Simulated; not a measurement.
BeC4. Total charge 0; singlet. Geometry PBE0-D4/def2-TZVP.

```
atom   x (Å)   y (Å)   z (Å)
 Be1  -2.223   0.573  -1.476
  C2   0.021  -0.005   0.014
  C3  -1.004   0.259  -0.666
  C4   2.118  -0.546   1.407
  C5   1.087  -0.280   0.722
```

LC-ωPBE has ω = 0.4 bohr⁻¹. The restricted singlet is unstable towards broken spin symmetry in Hartree–Fock (as tested in another run); at PBE-D4/def2-TZVP, r2SCAN-D4/def2-TZVP, PBE0-D4/def2-TZVP, BHLYP-D4/def2-TZVP and others this wasn't settled. Another isomer (singlet) lies 1.23 eV lower at PBE0-D4/def2-TZVP; other spin states weren't run for this one.

Estimate the orbital energies around the gap (eV) with PBE-D4/def2-TZVP, r2SCAN-D4/def2-TZVP, PBE0-D4/def2-TZVP, BHLYP-D4/def2-TZVP, LC-ωPBE/def2-TZVP.


| orbital | PBE-D4/def2-TZVP | r2SCAN-D4/def2-TZVP | PBE0-D4/def2-TZVP | BHLYP-D4/def2-TZVP | LC-ωPBE/def2-TZVP |
| --- | --- | --- | --- | --- | --- |
| HOMO−9 | -107.68 | -110.64 | -114.05 | -120.42 | -114.68 |
| HOMO−8 | -19.63 | -20.61 | -22.15 | -24.56 | -25.38 |
| HOMO−7 | -17.56 | -18.37 | -19.84 | -22.09 | -22.83 |
| HOMO−6 | -14.94 | -15.47 | -16.83 | -18.78 | -19.67 |
| HOMO−5 | -10.97 | -11.47 | -12.67 | -14.27 | -15.68 |
| HOMO−4 | -8.54 | -8.70 | -9.74 | -10.82 | -12.72 |
| HOMO−3 | -8.54 | -8.70 | -9.74 | -10.82 | -12.72 |
| HOMO−2 | -5.94 | -5.94 | -7.02 | -8.52 | -9.82 |
| HOMO−1 | -5.94 | -5.94 | -6.65 | -7.32 | -8.86 |
| HOMO | -5.91 | -5.84 | -6.65 | -7.32 | -8.86 |
| LUMO | -5.79 | -5.24 | -5.04 | -4.55 | -3.13 |
| LUMO+1 | -3.22 | -2.98 | -2.53 | -1.76 | -0.72 |
| LUMO+2 | -3.22 | -2.98 | -2.53 | -1.76 | -0.72 |
| LUMO+3 | -0.34 | 0.19 | 0.43 | 0.64 | 1.38 |
| LUMO+4 | -0.34 | 0.19 | 0.65 | 1.56 | 2.68 |
| LUMO+5 | 0.06 | 0.71 | 0.65 | 1.56 | 2.68 |

Wall time of the runs with 5 atoms in the input: BHLYP-D4/def2-TZVP single point, 1.1 s; LC-wPBE/def2-TZVP single point, 1.1 s; PBE-D4/def2-TZVP single point, 1.4 s; PBE0-D4/def2-TZVP single point, 1.4 s; r2SCAN-D4/def2-TZVP single point, 1.9 s. They ran on 4 threads of Arm Neoverse V1. Launch command: `dft run in.yaml --threads 4 --pin off --events-out ev --progress --plain --max-ram 3916MiB`. This isn't a like-for-like benchmark. The hosts were shared, and the program was a development build.
